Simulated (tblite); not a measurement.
C₅H₁₃BSSi.
SMILES with atom numbers: `[BH2:1][C@:2]1([SiH3:3])[CH2:4][CH2:5][CH2:6][S:7][CH2:8]1` (hydrogens: H9, H10 on B1; H11, H12, H13 on Si3; H14, H15 on C4; H16, H17 on C5; H18, H19 on C6; H20, H21 on C8)

Computed with GFN2-xTB (tblite), gas phase: L-BFGS steps from a force-field or distance-geometry start until the largest atomic force falls under 0.01 eV/Å.

Step 15: E = -640.5135 eV
```
atom  x, y, z in Å  |  force x, y, z in eV/Å
B1     -0.8088   -1.3421   -1.2104    0.052  -0.001   0.038
C2     -0.6327   -0.2528   -0.1198   -0.009   0.007   0.048
Si3    -2.4328    0.3630    0.2128   -0.185   0.079   0.057
C4      0.1995    0.9748   -0.5077    0.024   0.038   0.007
C5      1.6731    0.6276   -0.7100    0.072   0.032  -0.071
C6      2.3220    0.1183    0.5634    0.044   0.043   0.029
S7      1.5605   -1.4445    1.0845   -0.018  -0.054   0.084
C8     -0.1396   -0.8021    1.2132   -0.089   0.038   0.053
H9     -1.2297   -2.3811   -0.8716    0.056  -0.036  -0.137
H10    -0.5403   -1.1233   -2.3293   -0.136  -0.037   0.010
H11    -3.3018   -0.7024    0.7173    0.055   0.006  -0.076
H12    -2.3015    1.3700    1.2744   -0.015   0.015  -0.023
H13    -3.0077    0.9966   -0.9766    0.047  -0.059   0.023
H14    -0.1907    1.4141   -1.4280    0.003  -0.063  -0.048
H15     0.1255    1.7478    0.2651    0.027  -0.012   0.074
H16     1.7660   -0.1324   -1.4860   -0.026  -0.085  -0.036
H17     2.2070    1.5162   -1.0508    0.075   0.097  -0.001
H18     3.3823   -0.0943    0.4342    0.001  -0.013  -0.105
H19     2.2173    0.8389    1.3760   -0.067   0.014   0.057
H20    -0.7389   -1.6429    1.5596    0.011  -0.017  -0.036
H21    -0.1377   -0.0324    1.9892    0.076   0.007   0.052
```

Step 16: E = -640.5185 eV
```
atom  x, y, z in Å  |  force x, y, z in eV/Å
B1     -0.8079   -1.3436   -1.2102    0.026   0.026   0.027
C2     -0.6374   -0.2512   -0.1207    0.142  -0.042   0.029
Si3    -2.4329    0.3623    0.2101   -0.210   0.085   0.053
C4      0.2005    0.9750   -0.5056    0.037   0.050  -0.001
C5      1.6755    0.6279   -0.7111    0.027   0.013  -0.038
C6      2.3228    0.1177    0.5646    0.034   0.061  -0.008
S7      1.5580   -1.4430    1.0909   -0.006  -0.036   0.043
C8     -0.1433   -0.8005    1.2124   -0.063   0.036   0.074
H9     -1.2078   -2.3896   -0.8694    0.049  -0.042  -0.125
H10    -0.5676   -1.1188   -2.3345   -0.111  -0.031   0.020
H11    -3.3024   -0.7014    0.7125    0.037  -0.018  -0.060
H12    -2.2958    1.3675    1.2696   -0.025   0.046   0.010
H13    -3.0078    0.9938   -0.9780    0.032  -0.039  -0.006
H14    -0.1877    1.4214   -1.4222   -0.017  -0.068  -0.088
H15     0.1276    1.7456    0.2690    0.033  -0.007   0.097
H16     1.7629   -0.1372   -1.4852   -0.007  -0.023  -0.010
H17     2.2119    1.5186   -1.0511    0.022   0.005   0.012
H18     3.3824   -0.0941    0.4302    0.004  -0.034  -0.079
H19     2.2206    0.8397    1.3766   -0.064   0.011   0.044
H20    -0.7413   -1.6404    1.5619   -0.002  -0.032  -0.045
H21    -0.1392   -0.0328    1.9896    0.060   0.037   0.053
```

Step 17: E = -640.5232 eV
```
atom  x, y, z in Å  |  force x, y, z in eV/Å
B1     -0.8065   -1.3446   -1.2096   -0.006   0.033   0.011
C2     -0.6396   -0.2500   -0.1210    0.197  -0.050   0.017
Si3    -2.4364    0.3631    0.2084   -0.123   0.060   0.032
C4      0.2021    0.9761   -0.5036    0.036   0.044  -0.008
C5      1.6783    0.6283   -0.7127   -0.022  -0.004   0.008
C6      2.3241    0.1181    0.5656    0.009   0.050  -0.036
S7      1.5555   -1.4420    1.0977    0.009   0.009  -0.001
C8     -0.1475   -0.7984    1.2130   -0.006   0.023   0.078
H9     -1.1858   -2.3986   -0.8693    0.048  -0.031  -0.108
H10    -0.5960   -1.1149   -2.3392   -0.086  -0.018   0.034
H11    -3.3024   -0.7010    0.7069    0.002  -0.054  -0.035
H12    -2.2907    1.3660    1.2653   -0.038   0.080   0.045
H13    -3.0075    0.9906   -0.9797    0.006  -0.009  -0.049
H14    -0.1853    1.4269   -1.4182   -0.026  -0.069  -0.090
H15     0.1302    1.7432    0.2748    0.039  -0.007   0.086
H16     1.7598   -0.1421   -1.4846    0.014   0.043   0.018
H17     2.2170    1.5210   -1.0513   -0.023  -0.076   0.015
H18     3.3827   -0.0947    0.4249    0.001  -0.043  -0.041
H19     2.2224    0.8408    1.3781   -0.048  -0.002   0.015
H20    -0.7437   -1.6388    1.5630   -0.017  -0.035  -0.044
H21    -0.1395   -0.0322    1.9910    0.035   0.055   0.054
```

Step 18: E = -640.5270 eV
```
atom  x, y, z in Å  |  force x, y, z in eV/Å
B1     -0.8055   -1.3449   -1.2089   -0.029   0.030   0.004
C2     -0.6383   -0.2497   -0.1207    0.145  -0.024   0.016
Si3    -2.4408    0.3649    0.2076    0.012   0.019   0.006
C4      0.2040    0.9779   -0.5022    0.018   0.023  -0.007
C5      1.6802    0.6286   -0.7139   -0.050  -0.013   0.043
C6      2.3253    0.1192    0.5660   -0.015   0.018  -0.040
S7      1.5536   -1.4410    1.1033    0.025   0.047  -0.029
C8     -0.1510   -0.7964    1.2152    0.052   0.009   0.064
H9     -1.1666   -2.4067   -0.8718    0.046  -0.014  -0.085
H10    -0.6214   -1.1121   -2.3424   -0.063   0.002   0.037
H11    -3.3025   -0.7018    0.7015   -0.027  -0.077  -0.013
H12    -2.2874    1.3665    1.2626   -0.051   0.095   0.062
H13    -3.0071    0.9876   -0.9822   -0.017   0.017  -0.080
H14    -0.1837    1.4304   -1.4166   -0.024  -0.069  -0.061
H15     0.1331    1.7412    0.2810    0.040  -0.010   0.053
H16     1.7575   -0.1454   -1.4839    0.026   0.081   0.031
H17     2.2210    1.5216   -1.0512   -0.042  -0.112   0.007
H18     3.3830   -0.0958    0.4196   -0.008  -0.041  -0.006
H19     2.2231    0.8416    1.3794   -0.027  -0.013  -0.016
H20    -0.7464   -1.6381    1.5635   -0.021  -0.023  -0.038
H21    -0.1391   -0.0308    1.9935    0.009   0.058   0.051
```

**Question.** Estimate the geometry and energy of step 19. (The exact step hangs on the optimiser's Hessian estimate; all steps are aligned on step 18, rigid shifts and turns removed.)

**Answer.** E = -640.5303 eV, largest force 0.120 eV/Å
```
atom  x, y, z in Å  |  force x, y, z in eV/Å
B1     -0.8054   -1.3447   -1.2082   -0.038   0.019   0.000
C2     -0.6346   -0.2500   -0.1202    0.041   0.010   0.025
Si3    -2.4442    0.3666    0.2068    0.118  -0.017  -0.015
C4      0.2059    0.9801   -0.5010   -0.008  -0.006   0.001
C5      1.6809    0.6286   -0.7140   -0.054  -0.015   0.056
C6      2.3262    0.1204    0.5657   -0.030  -0.019  -0.023
S7      1.5526   -1.4393    1.1078    0.038   0.056  -0.037
C8     -0.1531   -0.7945    1.2184    0.089   0.000   0.039
H9     -1.1478   -2.4147   -0.8753    0.043   0.007  -0.061
H10    -0.6461   -1.1093   -2.3449   -0.046   0.024   0.039
H11    -3.3031   -0.7040    0.6962   -0.033  -0.073  -0.003
H12    -2.2851    1.3686    1.2612   -0.063   0.085   0.053
H13    -3.0072    0.9853   -0.9860   -0.022   0.027  -0.081
H14    -0.1826    1.4327   -1.4161   -0.017  -0.067  -0.018
H15     0.1366    1.7392    0.2875    0.035  -0.012   0.010
H16     1.7560   -0.1469   -1.4826    0.029   0.084   0.026
H17     2.2237    1.5199   -1.0509   -0.039  -0.099  -0.008
H18     3.3830   -0.0974    0.4148   -0.018  -0.034   0.022
H19     2.2236    0.8422    1.3802   -0.005  -0.017  -0.037
H20    -0.7492   -1.6376    1.5633   -0.008   0.001  -0.030
H21    -0.1390   -0.0285    1.9966   -0.011   0.045   0.041
```

The energy changes by -0.0033 eV. The first-order estimate −F·Δx gives -0.0046 eV and the mean of the old and new forces, exact on a quadratic surface, -0.0033 eV. The step makes an angle of 70° with the force vector and moves no atom by more than 0.025 Å.

The cost below is that of the whole relaxation. Time: 0.55 s wall. Hardware: an Arm Neoverse V1 with one thread, no GPU, shared host with 32 logical CPUs at a one-minute load of 26.
